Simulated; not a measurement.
Pr+, 58 electrons, occupied as [Xe] 4f3 6p1 (not the ground configuration). Method: scalar-relativistic Kohn-Sham, TASK exchange with Perdew-Wang LDA correlation, spin-polarised, spherical densities, finite nucleus; open shells are filled with parallel spins first (spin-orbit coupling, left out, can overturn this in heavy ions); meta-GGA in the generalised Kohn-Sham scheme; Fermi nuclear charge, rms radius 4.8919 fm; computed with a radial shooting solver on a logarithmic mesh with Libxc functionals.

Local quantities along the radius. ELF = 1/(1 + alpha^2) is the electron localisation function; alpha = (tau - tau_W)/tau_unif compares the Pauli kinetic energy density with that of the uniform gas (summed over spins). tau is taken from the large components.

r (bohr)    ELF    alpha
0.002188  0.999  0.02685
0.002548  0.999  0.02831
0.00299   0.999  0.03034
0.003508  0.999  0.03304
0.004084  0.999  0.03642
0.004793  0.998  0.04116
0.00558   0.998  0.04722
0.006548  0.997  0.05597
0.007684  0.995  0.06834
0.008946  0.993  0.08520
0.0105    0.988   0.1114
0.01232   0.977   0.1518
0.01434   0.957   0.2119
0.01683   0.911   0.3131
0.01959   0.821   0.4665
0.02299   0.663   0.7135
0.02698   0.478    1.044
0.03141   0.357    1.342
0.03686   0.325    1.441
0.04291   0.386    1.260
0.05036   0.525   0.9518
0.0591    0.665   0.7100
0.0688    0.738   0.5961
0.08074   0.734   0.6012
0.09474   0.635   0.7588
0.1103    0.465    1.073
0.1294    0.340    1.394
0.1507    0.370    1.305
0.1768    0.540   0.9232
0.2075    0.702   0.6510
0.2416    0.755   0.5694
0.2835    0.675   0.6938
0.3327    0.397    1.233
0.3873    0.205    1.967
0.4545    0.319    1.460
0.5291    0.616   0.7901
0.6209    0.745   0.5844
0.7286    0.702   0.6509
0.8483    0.536   0.9303
0.9954    0.331    1.421
1.159     0.296    1.541
1.36      0.467    1.068
1.596     0.663   0.7131
1.858     0.721   0.6221
2.18      0.648   0.7375
2.559     0.393    1.243
2.979     0.078    3.435
3.495     0.016    7.801
4.069     0.071    3.618
4.775     0.341    1.390
5.604     0.476    1.048
6.524     0.438    1.132
7.656     0.274    1.627
8.984     0.097    3.046
10.46     0.021    6.902
12.27     0.002    20.90
14.29     0.000    78.87

On this mesh the ELF has minima near r = 0.037, 0.13, 0.39, 1.2, 3.5 bohr, which separate the shells, and maxima near 0.069 (0.74), 0.24 (0.76), 0.62 (0.75), 1.9 (0.72), 5.6 (0.48).

The run behind this took 0.51 s (wall time) on one thread (processor not recorded).
